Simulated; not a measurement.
Results of a calculation; reference values are marked as such.
Species: neutral einsteinium. Configuration: [Rn] 5f9 6d2 7s2 (not the ground configuration). Code: a radial shooting solver on a logarithmic mesh with Libxc functionals. Model: scalar-relativistic Kohn-Sham, r2SCAN, spin-unpolarised, spherical densities, finite nucleus; meta-GGA in the generalised Kohn-Sham scheme; Fermi nuclear charge, rms radius 5.85 fm (estimated from 0.836 A^(1/3) + 0.57 fm).

Unscreened Slater integrals over Kohn-Sham orbitals (cm^-1).

| integral | value |
|---|---|
| F0(6d,6d) | 71145 |
| F2(6d,6d) | 35612 |
| F4(6d,6d) | 23036 |
| F0(6d,7s) | 61134 |
| G2(6d,7s) | 24109 |
| F0(6d,5f) | 92424 |
| F2(6d,5f) | 26019 |
| F4(6d,5f) | 13029 |
| G1(6d,5f) | 12807 |
| G3(6d,5f) | 9799.5 |
| G5(6d,5f) | 7437.0 |
| F0(6d,6p) | 87674 |
| F2(6d,6p) | 38055 |
| G1(6d,6p) | 39809 |
| G3(6d,6p) | 24670 |
| F0(7s,7s) | 55803 |
| F0(7s,5f) | 71382 |
| G3(7s,5f) | 3278.1 |
| F0(7s,6p) | 69063 |
| G1(7s,6p) | 6398.7 |
| F0(5f,5f) | 186950 |
| F2(5f,5f) | 92929 |
| F4(5f,5f) | 60785 |
| F6(5f,5f) | 44681 |
| F0(5f,6p) | 143990 |
| F2(5f,6p) | 62087 |
| G2(5f,6p) | 38596 |
| G4(5f,6p) | 28808 |
| F0(6p,6p) | 125900 |
| F2(6p,6p) | 68681 |

Derived for the open shells (J is the average intra-shell exchange parameter used in DFT+U). 5f: F4/F2 = 0.654, F6/F2 = 0.481, J = (286 F2 + 195 F4 + 250 F6)/6435 = 7708 cm^-1. 6d: Racah B = F2/49 - 5 F4/441 = 465.6 cm^-1, C = 35 F4/441 = 1828 cm^-1, C/B = 3.93, F4/F2 = 0.647, J = (F2 + F4)/14 = 4189 cm^-1.

The run behind this needed 0.22 s of wall time on one thread (processor not recorded).
